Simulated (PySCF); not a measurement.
Calculation: PBE-D3(BJ)/def2-TZVP // PBE0-D3(BJ)/def2-SVP (PySCF 2.14.0). Isolated molecules, 0 K electronic values unless said otherwise. One relaxed conformer stands for a flexible species; it need not be the lowest. Excitations are Tamm–Dancoff values on a coarser integration grid. The basis has no diffuse functions, so Rydberg states are missing or too high.

Reference species: [Ga(CH3)3(NH3)] (neutral, multiplicity 1).

```yaml
S1 excitation (TDA): 4.70 eV
HOMO–LUMO gap: 4.67 eV
```

Changed species: [Ga(CH3)3(H2O)] (adduct with H2O; the reference has adduct with NH3).

Problem. What does the change do to the S1 excitation (TDA) and HOMO–LUMO gap?

Solution. the S1 excitation (TDA) stays essentially unchanged; the HOMO–LUMO gap stays essentially unchanged.
